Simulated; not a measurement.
Exchange energies: the exact (Fock) value of the Kohn-Sham orbitals and density-functional approximations, as 100 (|E| - |E exact|)/|E exact|, negative where the magnitude is too small. Species: N [He] 2s2 2p3; Si3+ [Ne] 3s1. Calculated with a radial shooting solver on a logarithmic mesh with Libxc functionals: non-relativistic Kohn-Sham, PBE, spin-polarised, spherical densities, point nucleus. Every spin shell is full or empty, so the densities are truly spherical. Functionals are evaluated on that one density, not self-consistently.

\begin{tabular}{lrr}
functional & N & Si3+ \\ \hline
exact (hartree) & -6.57138 & -19.4788 \\
LDA & -10.54 & -8.44 \\
PBE & -0.63 & -0.57 \\
PBEsol & -4.36 & -3.66 \\
revPBE & +0.22 & -0.08 \\
PW91 & -0.25 & -0.16 \\
PW86 & +0.81 & +0.56 \\
AM05 & -8.62 & -7.27 \\
SOGGA & -4.45 & -3.71 \\
B86b & +0.13 & +0.09 \\
EV93 & +3.22 & +1.53 \\
APBE & +0.76 & +0.61 \\
revTPSS & +0.10 & -0.36 \\
SCAN & +0.16 & +0.30 \\
r2SCAN & +0.04 & +0.07 \\
\end{tabular}

Timing: of two timed runs behind this, the shorter took 0.16 s of wall time and the longer 0.19 s, on one thread (processor not recorded).
